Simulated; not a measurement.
CH6AlNO. Total charge 0; spin multiplicity 1. The bonds changed during the relaxation, so this is another structure than the one it started from. The geometry is a stationary point of PBE0-D4/def2-TZVP. It is one conformer, not always the lowest.

```xyz
10

N     0.355    0.650    0.501
C     0.067    0.567   -0.977
O    -0.502   -0.664   -1.165
Al   -0.434   -1.253    0.512
H    -0.166    1.382    0.968
H     1.338    0.768    0.712
H     1.014    0.690   -1.522
H    -0.602    1.394   -1.252
H    -1.792   -1.250    1.344
H     0.721   -2.286    0.879
```

Q: What is the dipole moment at B3LYP/def2-TZVPP? (An estimate is asked.)

A: Computed: 4.79 D, with components (1.95, 4.29, 0.86) D in this frame, pointing from negative to positive charge.

Q: And with PBE, r2SCAN, ωB97M-V? (Estimate.)

A: the program gave: PBE 4.68 D, r2SCAN 4.78 D, ωB97M-V 4.84 D.

Q: Give the Mulliken charges with B3LYP, PBE, ωB97M-V in def2-TZVPP. (An estimate is asked.)

A: Computed: 
```
atom  B3LYP    PBE  ωB97M-V
  N1  -0.18  -0.15    -0.16
  C2   0.12   0.08     0.08
  O3  -0.45  -0.39    -0.44
 Al4   0.44   0.33     0.37
  H5   0.15   0.16     0.13
  H6   0.15   0.16     0.13
  H7   0.08   0.07     0.10
  H8   0.08   0.07     0.10
  H9  -0.19  -0.16    -0.16
 H10  -0.19  -0.16    -0.16
```

B3LYP here is the variant with VWN-RPA as its local correlation; programs differ in this.

Wall times of runs on this molecule (10 atoms): PBE0-D4/def2-TZVPP single point, 3.2 s; B97M-V/def2-TZVPP single point, 11 s; wB97M-V/def2-TZVPP single point, 13 s; PBE0-D4/def2-TZVP relaxation, 27 s; PBE0-D4/def2-TZVP vibrational analysis, 2.2 min. They ran on 2 threads of Arm Neoverse V2. The hosts were shared, so the times are rough. The program was a development build.
